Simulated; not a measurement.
Results of a calculation; reference values are marked as such.
Trend from Ti3+ to Rf3+: ionisation energy by Delta-SCF between NIST ground configurations, and size. Code: a radial shooting solver on a logarithmic mesh with Libxc functionals. Model: scalar-relativistic Kohn-Sham, r2SCAN, spin-polarised, spherical densities, finite nucleus; open shells are filled with parallel spins first (spin-orbit coupling, left out, can overturn this in heavy ions); meta-GGA in the generalised Kohn-Sham scheme; Fermi nuclear charge, rms radius of each element as measured or else 0.836 A^(1/3) + 0.57 fm.

| species | configuration | configuration of the ion | IE (eV) | NIST (eV) | kind | -e(HOMO) (eV) | outermost | <r> outermost (bohr) |
|---|---|---|---|---|---|---|---|---|
| Ti3+ | [Ar] 3d1 | [Ar] | 42.944 | 43.267 | exp. | 34.765 (3d) | 3d | 1.25 |
| Zr3+ | [Kr] 4d1 | [Kr] | 33.882 | 34.418 | exp. | 28.256 (4d) | 4d | 1.82 |
| Hf3+ | [Xe] 4f14 5d1 | [Xe] 4f14 | 32.635 | 33.37 | semi-emp. | 27.257 (5d) | 5d | 1.91 |
| Rf3+ | [Rn] 5f14 7s1 | [Rn] 5f14 | 31.713 | 31.87 | theory | 28.496 (7s) | 7s | 2.71 |

Reference values: NIST Atomic Spectra Database (exp. = measured, semi-emp. = semi-empirical, theory = theoretical value adopted there). Open shells are spherical and high-spin; term and fine-structure splittings are not resolved. Spin-orbit splitting is averaged out at the scalar-relativistic level.

Run times: 8 timed runs behind this took 0.13 to 0.41 s of wall time each (median 0.27 s), on one thread (processor not recorded).
